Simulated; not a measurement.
Reactions of CH3BN2O (`N#CB(N)O`).

Program: an electronic-structure code. Geometries: PBE0-D4/def2-TZVP. ΔE: electronic, gas phase. CCSD(T)/CBS is the MP2 limit (def2-TZVPP, def2-QZVPP) plus CCSD(T) − MP2 in def2-TZVPP, frozen cores. This one scheme is used for every species. Functionals use def2-TZVPP. B3LYP here is the variant with VWN-RPA as its local correlation; programs differ in this. For Ge outer-core shells are correlated without core-valence functions, which leaves a few kJ/mol of doubt a bond. Scalar relativity is left out up to krypton. Each species was taken in one conformer, which may not be the lowest.

| reaction | ωB97X-V (kcal/mol) | B2PLYP (kcal/mol) | ωB97M-V (kcal/mol) | B3LYP-D4 (kcal/mol) |
| --- | --- | --- | --- | --- |
| `N#CB(N)O` + `N#[C][GeH3]` → `N#[C][GeH2][C]#N` + `NBO` | 11.5 | 11.3 | 11.9 | 12.3 |
| `N#CB(N)O` + H₂ → `NBO` + `C#N` | 8.1 | 7.9 | 8.5 | 8.9 |
| `N#CB(N)O` + `O[SiH3]` → `NB(O)O[SiH3]` + `C#N` | -13.8 | -13.4 | -13.8 | -13.7 |
| `N#CB(N)O` + `CCl` → `N#CCCl` + `NBO` | 20.0 | 20.4 | 20.5 | 20.3 |

Problem. Give the CCSD(T)/CBS values in the same order. (Best estimate.)

Solution. The calculation gave: 11.0, 8.0, -14.4, 20.7 kcal/mol.

Largest T1 diagnostic: 0.014, for `C#N`.

Wall-clock times of runs on species here (2 to 11 atoms): PBE0-D4/def2-TZVPP single point (10 runs), 0.05 to 2.7 s each; PBE0-D4/def2-TZVP vibrational analysis (10 runs), 0.15 s to 2.7 min each. They ran on 2 to 4 threads of various Arm Neoverse and Intel Xeon processors (where recorded). Some hosts were shared with other jobs. The program was a development build.
